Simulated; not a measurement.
Values are calculated unless marked as measured or tabulated.
Neutral tantalum, 73 electrons, occupied as [Xe] 4f14 5d3 6p2 (not the ground configuration).

Code: a radial shooting solver on a logarithmic mesh with Libxc functionals. Model: Dirac Kohn-Sham, Wu-Cohen GGA, spin-unpolarised, spherical densities, point nucleus; open shells fill j = l - 1/2 first.

Energy parts (eV):
| part | energy |
|---|---|
| total | -425164.99 |
| kinetic | 477379.94 |
| electron-nucleus | -1060427.86 |
| Hartree | 166485.50 |
| exchange-correlation | -8602.57 |

Orbitals (lengths in bohr, moments of r in powers of bohr; <r^-3> diverges for s and p1/2; r(max) is where P^2 peaks):
orbital  occ.  eigenvalue (eV)   r(max)      <r^2>      <r>  <r^-3>
1s1/2       2        -67275.44  0.01167  0.0004786  0.01866       -
2s1/2       2        -11552.28  0.06704   0.007316  0.07834       -
2p1/2       2        -11040.85  0.04992   0.005233  0.06487       -
2p3/2       4        -9770.416  0.05665   0.006436  0.07271   15570
3s1/2       2        -2647.637   0.1889    0.04787   0.2043       -
3p1/2       2        -2420.344   0.1770    0.04398   0.1943       -
3p3/2       4        -2146.868   0.1909    0.05061   0.2088    3502
3d3/2       4        -1762.965   0.1497    0.03933   0.1829   604.1
3d5/2       6        -1703.404   0.1535    0.04115   0.1874   516.3
4s1/2       2        -541.2050   0.4293     0.2378   0.4587       -
4p1/2       2        -447.5233   0.4294     0.2458   0.4644       -
4p3/2       4        -384.5001   0.4587     0.2819   0.4976   807.2
4d3/2       4        -230.5639   0.4563     0.3096   0.5165   121.4
4d5/2       6        -218.9896   0.4657     0.3234   0.5280   101.6
5s1/2       2         -74.9027   0.9892      1.364    1.101       -
5p1/2       2         -47.7851    1.066      1.690    1.220       -
5p3/2       4         -39.0228    1.152      2.001    1.327   109.8
4f5/2       6         -27.7629   0.4385     0.5117   0.6341   17.77
4f7/2       8         -25.7806   0.4436     0.5310   0.6451   16.92
5d3/2       3          -5.8210    1.545      5.420    2.111   6.817
5d5/2       0          -5.1997    1.597      5.926    2.204   5.428
6p1/2       2          -2.8133    3.493      20.56    4.225       -
6p3/2       0          -2.2713    3.838      24.70    4.630   6.733

The highest occupied level is 6p1/2 at -2.813 eV. The configuration is held as typed, so some empty levels lie below it. Summed over all electrons, <r^2> = 84.92 bohr^2, which gives a Langevin (diamagnetic) susceptibility term of -67.3 x 10^-6 cm^3/mol. The density falls to 0.001 e/bohr^3 at r = 5.28 bohr.

Run on one thread of a shared host, so times are rough (Arm Neoverse N1): 0.27 s of CPU time, 0.27 s wall, 15 iterations on 2728 mesh points.
